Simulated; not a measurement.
All-electron atom: neutral oganesson in [Rn] 5f14 6d9.5 7s2 7p6 7d0.5 (fractional occupations, a model configuration). Calculated with a radial shooting solver on a logarithmic mesh with Libxc functionals: scalar-relativistic Kohn-Sham, PBE, spin-polarised, spherical densities, point nucleus; open shells are filled with parallel spins first (spin-orbit coupling, left out, can overturn this in heavy ions).

X-ray form factor f0, the Fourier transform of the density (f0(0) = 118):

sin(theta)/lambda (1/angstrom),f0 (electrons)
0.05,115.919
0.1,111.640
0.15,106.122
0.2,100.412
0.25,94.987
0.3,89.955
0.4,80.929
0.5,73.089
0.6,66.339
0.8,55.609
1,47.599
1.25,40.188
1.5,34.765
2,26.980

The run behind this took 0.42 s on one thread (processor not recorded).
